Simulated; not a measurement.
Input (B3LYP/6-31G* with LANL2DZ past Ar): The .json file joins the Basis Set Exchange's 6-31G* for atoms up to Ar and LANL2DZ past it.

Input:
```yaml
crystal:
  periodic: [false, false, false]
  atoms:
    - {symbol: Br, position_ang: [0.00000000, 0.00000000, 1.78704111]}
    - {symbol: H, position_ang: [0.00000000, 0.00000000, 0.00000000]}
    - {symbol: Br, position_ang: [-0.00000000, -0.00000000, -1.78704111]}
basis:
  gaussian:
    orbitals: 6-31Gs+LANL2DZ.json
hamiltonian:
  xc: {name: B3LYP}
total_charge: -1
phonons: {temperatures: {t_min: 298.15, t_max: 298.15, t_step: 100}}
```

Output:

```
Functional definition: B3LYP
integrals: 0.01 GiB planned
321 factors; integrals over basis functions are off by at most 7.1e-6 eV
mean field: 0.06 GiB planned
mean field evaluation 1: about -735.6636 eV, gradient 6.1e0 eV
mean field evaluation 2: about -735.8324 eV, gradient 2.6e0 eV
mean field evaluation 4: about -735.8685 eV, gradient 2.4e-1 eV
mean field evaluation 8: about -735.8688 eV, gradient 8.5e-4 eV
mean field -735.86878427 eV, -27.0426790322 hartree, gradient 1.1e-5 eV, S^2 0.000000; 0 other end points of the search recorded, 0 dependent functions left out
the calculation of the forces begins
reference -735.86898026 eV, -27.0426862346 hartree; 8, 8 occupied and 10, 10 virtual orbitals, 321 factors
these checks for a lower state are left out or cut short: stability, starts, cluster_reference, orbital_swaps, neighbouring_geometries, increment
integrals: 0.01 GiB planned
321 factors; integrals over basis functions are off by at most 7.1e-6 eV
mean field: 0.06 GiB planned
mean field evaluation 16: about -735.8688 eV, gradient 7.1e-7 eV
mean field -735.86878297 eV, -27.0426789845 hartree, gradient 5.8e-7 eV, S^2 0.000000; 0 other end points of the search recorded, 0 dependent functions left out
the calculation of the forces begins
reference -735.86897896 eV, -27.0426861869 hartree; 8, 8 occupied and 10, 10 virtual orbitals, 321 factors
these checks for a lower state are left out or cut short: stability, starts, cluster_reference, orbital_swaps, neighbouring_geometries, increment
integrals: 0.01 GiB planned
321 factors; integrals over basis functions are off by at most 7.1e-6 eV
mean field: 0.06 GiB planned
mean field -735.86878297 eV, -27.0426789845 hartree, gradient 5.8e-7 eV, S^2 0.000000; 0 other end points of the search recorded, 0 dependent functions left out
the calculation of the forces begins
reference -735.86897896 eV, -27.0426861869 hartree; 8, 8 occupied and 10, 10 virtual orbitals, 321 factors
these checks for a lower state are left out or cut short: stability, starts, cluster_reference, orbital_swaps, neighbouring_geometries, increment
integrals: 0.01 GiB planned
321 factors; integrals over basis functions are off by at most 7.1e-6 eV
mean field: 0.06 GiB planned
mean field evaluation 32: about -735.8688 eV, gradient 5.8e-7 eV
mean field -735.86878297 eV, -27.0426789845 hartree, gradient 5.8e-7 eV, S^2 0.000000; 0 other end points of the search recorded, 0 dependent functions left out
the calculation of the forces begins
reference -735.86897896 eV, -27.0426861869 hartree; 8, 8 occupied and 10, 10 virtual orbitals, 321 factors
these checks for a lower state are left out or cut short: stability, starts, cluster_reference, orbital_swaps, neighbouring_geometries, increment
integrals: 0.01 GiB planned
321 factors; integrals over basis functions are off by at most 7.1e-6 eV
mean field: 0.06 GiB planned
mean field -735.86878297 eV, -27.0426789845 hartree, gradient 5.8e-7 eV, S^2 0.000000; 0 other end points of the search recorded, 0 dependent functions left out
the calculation of the forces begins
reference -735.86897896 eV, -27.0426861869 hartree; 8, 8 occupied and 10, 10 virtual orbitals, 321 factors
these checks for a lower state are left out or cut short: stability, starts, cluster_reference, orbital_swaps, neighbouring_geometries, increment
integrals: 0.01 GiB planned
321 factors; integrals over basis functions are off by at most 7.1e-6 eV
mean field: 0.06 GiB planned
mean field -735.86876366 eV, -27.0426782747 hartree, gradient 1.4e-6 eV, S^2 0.000000; 0 other end points of the search recorded, 0 dependent functions left out
the calculation of the forces begins
reference -735.86895967 eV, -27.0426854781 hartree; 8, 8 occupied and 10, 10 virtual orbitals, 321 factors
these checks for a lower state are left out or cut short: stability, starts, cluster_reference, orbital_swaps, neighbouring_geometries, increment
integrals: 0.01 GiB planned
321 factors; integrals over basis functions are off by at most 7.1e-6 eV
mean field: 0.06 GiB planned
mean field -735.86877054 eV, -27.0426785277 hartree, gradient 7.8e-7 eV, S^2 0.000000; 0 other end points of the search recorded, 0 dependent functions left out
the calculation of the forces begins
reference -735.86896650 eV, -27.0426857290 hartree; 8, 8 occupied and 10, 10 virtual orbitals, 321 factors
these checks for a lower state are left out or cut short: stability, starts, cluster_reference, orbital_swaps, neighbouring_geometries, increment
integrals: 0.01 GiB planned
321 factors; integrals over basis functions are off by at most 7.1e-6 eV
mean field: 0.06 GiB planned
mean field -735.86877908 eV, -27.0426788416 hartree, gradient 5.5e-7 eV, S^2 0.000000; 0 other end points of the search recorded, 0 dependent functions left out
the calculation of the forces begins
reference -735.86897507 eV, -27.0426860440 hartree; 8, 8 occupied and 10, 10 virtual orbitals, 321 factors
these checks for a lower state are left out or cut short: stability, starts, cluster_reference, orbital_swaps, neighbouring_geometries, increment
integrals: 0.01 GiB planned
321 factors; integrals over basis functions are off by at most 7.1e-6 eV
mean field: 0.06 GiB planned
mean field evaluation 64: about -735.8688 eV, gradient 2.2e-5 eV
mean field -735.86877908 eV, -27.0426788416 hartree, gradient 5.4e-7 eV, S^2 0.000000; 0 other end points of the search recorded, 0 dependent functions left out
the calculation of the forces begins
reference -735.86897507 eV, -27.0426860440 hartree; 8, 8 occupied and 10, 10 virtual orbitals, 321 factors
these checks for a lower state are left out or cut short: stability, starts, cluster_reference, orbital_swaps, neighbouring_geometries, increment
integrals: 0.01 GiB planned
321 factors; integrals over basis functions are off by at most 7.1e-6 eV
mean field: 0.06 GiB planned
mean field -735.86877908 eV, -27.0426788416 hartree, gradient 5.4e-7 eV, S^2 0.000000; 0 other end points of the search recorded, 0 dependent functions left out
the calculation of the forces begins
reference -735.86897507 eV, -27.0426860440 hartree; 8, 8 occupied and 10, 10 virtual orbitals, 321 factors
these checks for a lower state are left out or cut short: stability, starts, cluster_reference, orbital_swaps, neighbouring_geometries, increment
integrals: 0.01 GiB planned
321 factors; integrals over basis functions are off by at most 7.1e-6 eV
mean field: 0.06 GiB planned
mean field -735.86877908 eV, -27.0426788416 hartree, gradient 5.4e-7 eV, S^2 0.000000; 0 other end points of the search recorded, 0 dependent functions left out
the calculation of the forces begins
reference -735.86897507 eV, -27.0426860440 hartree; 8, 8 occupied and 10, 10 virtual orbitals, 321 factors
these checks for a lower state are left out or cut short: stability, starts, cluster_reference, orbital_swaps, neighbouring_geometries, increment
integrals: 0.01 GiB planned
321 factors; integrals over basis functions are off by at most 7.1e-6 eV
mean field: 0.06 GiB planned
mean field -735.86877397 eV, -27.0426786535 hartree, gradient 2.8e-6 eV, S^2 0.000000; 0 other end points of the search recorded, 0 dependent functions left out
the calculation of the forces begins
reference -735.86896995 eV, -27.0426858559 hartree; 8, 8 occupied and 10, 10 virtual orbitals, 321 factors
these checks for a lower state are left out or cut short: stability, starts, cluster_reference, orbital_swaps, neighbouring_geometries, increment
integrals: 0.01 GiB planned
321 factors; integrals over basis functions are off by at most 7.1e-6 eV
mean field: 0.06 GiB planned
mean field -735.86877397 eV, -27.0426786535 hartree, gradient 2.8e-6 eV, S^2 0.000000; 0 other end points of the search recorded, 0 dependent functions left out
the calculation of the forces begins
reference -735.86896995 eV, -27.0426858559 hartree; 8, 8 occupied and 10, 10 virtual orbitals, 321 factors
Total energy: -735.86898026 eV, -27.0426862346 hartree
Atom 0 at     0.000000     0.000000     1.787041 Å, force     0.000000    -0.000000    -0.001401 eV/Å
Atom 1 at     0.000000     0.000000     0.000000 Å, force    -0.000000    -0.000000     0.000000 eV/Å
Atom 2 at    -0.000000    -0.000000    -1.787041 Å, force    -0.000000     0.000000     0.001401 eV/Å
Dipole moment:     0.000000     0.000000     0.000000 e Å
Vibrations: 178.29 671.22 671.22 946.18 cm⁻¹, zero-point energy 0.152929 eV
```

The blocks after the first are displaced geometries, from whose forces the wavenumbers follow.

The dipole moment of an ion depends on the origin.
